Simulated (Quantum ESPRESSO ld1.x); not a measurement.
ld1.x (Quantum ESPRESSO 7.5) input

```
 &input
    atom='Th',
    iswitch=1,
    rel=1,
    lsd=1,
    dft='PW',
    config='[Rn]',
    verbosity='high',
    prefix='ld1',
    max_out_wfc=37,
    file_charge='ld1.rho',
 /
```

Command: `OMP_NUM_THREADS=1 ld1.x < ld1.in > ld1.out`

Output (excerpt):

```
     Program LD1 v.7.5 starts

     --------------------------- All-electron run ----------------------------

     scalar relativistic calculation

     atomic number is 90.00
     dft =PW   lsd =1 sic =0 latt =0  beta=0.20 tr2=1.0E-14
     Exchange-correlation= PW
                           (   1   4   0   0   0   0   0)
     mesh =2139 r(mesh) =  99.90206 a.u. xmin = -8.00 dx = 0.00800
     1 Ry =  13.60569312 eV, c = 137.03599908

     n l     nl                  e(Ry)          e(Ha)          e(eV)
     1 0     1S 1( 1.00)   -8085.962051093   -4042.981025546-110015.1182713
     2 0     2S 1( 1.00)   -1501.520485184    -750.760242592 -20429.2269393
     2 1     2P 1( 3.00)   -1256.816534040    -628.408267020 -17099.8600741
     3 0     3S 1( 1.00)    -378.159044621    -189.079522310  -5145.1159128
     3 1     3P 1( 3.00)    -309.880937487    -154.940468743  -4216.1449401
     4 0     4S 1( 1.00)     -96.864068430     -48.432034215  -1317.9027897
     4 1     4P 1( 3.00)     -74.546677171     -37.273338585  -1014.2592129
     3 2     3D 1( 5.00)    -248.714434127    -124.357217064  -3383.9322660
     5 0     5S 1( 1.00)     -23.284048890     -11.642024445   -316.7956239
     5 1     5P 1( 3.00)     -16.458072229      -8.229036114   -223.9234801
     4 2     4D 1( 5.00)     -51.449837474     -25.724918737   -700.0106999
     6 0     6S 1( 1.00)      -5.788954082      -2.894477041    -78.7627327
     5 2     5D 1( 5.00)      -9.131697717      -4.565848858   -124.2430768
     4 3     4F 1( 7.00)     -26.703542580     -13.351771290   -363.3202056
     6 1     6P 1( 3.00)      -4.062618862      -2.031309431    -55.2747455
     1 0     1S 2( 1.00)   -8085.962051093   -4042.981025546-110015.1182713
     2 0     2S 2( 1.00)   -1501.520485184    -750.760242592 -20429.2269393
     2 1     2P 2( 3.00)   -1256.816534040    -628.408267020 -17099.8600741
     3 0     3S 2( 1.00)    -378.159044621    -189.079522310  -5145.1159128
     3 1     3P 2( 3.00)    -309.880937487    -154.940468743  -4216.1449401
     4 0     4S 2( 1.00)     -96.864068430     -48.432034215  -1317.9027897
     4 1     4P 2( 3.00)     -74.546677171     -37.273338585  -1014.2592129
     3 2     3D 2( 5.00)    -248.714434127    -124.357217064  -3383.9322660
     5 0     5S 2( 1.00)     -23.284048890     -11.642024445   -316.7956239
     5 1     5P 2( 3.00)     -16.458072229      -8.229036114   -223.9234801
     4 2     4D 2( 5.00)     -51.449837474     -25.724918737   -700.0106999
     6 0     6S 2( 1.00)      -5.788954082      -2.894477041    -78.7627327
     5 2     5D 2( 5.00)      -9.131697717      -4.565848858   -124.2430768
     4 3     4F 2( 7.00)     -26.703542580     -13.351771290   -363.3202056
     6 1     6P 2( 3.00)      -4.062618862      -2.031309431    -55.2747455

     final scf error:  4.3E-15 reached in  26 iterations

     Etot =  -52863.667060 Ry,  -26431.833530 Ha, -719246.831379 eV
     Total magnetization:    0.00 Bohr mag.

     Ekin =   61676.756585 Ry,   30838.378293 Ha,  839155.022919 eV
     Encl = -133193.315659 Ry,  -66596.657830 Ha,-1812187.378895 eV
     Eh   =   19531.274497 Ry,    9765.637248 Ha,  265736.527107 eV
     Exc  =    -878.382483 Ry,    -439.191242 Ha,  -11951.002509 eV
```

Run on one thread of a shared host, so times are rough (Intel(R) Xeon(R) Processor @ 2.60GHz): 0.74 s of CPU time, 1 s wall, 26 iterations on 2139 mesh points.
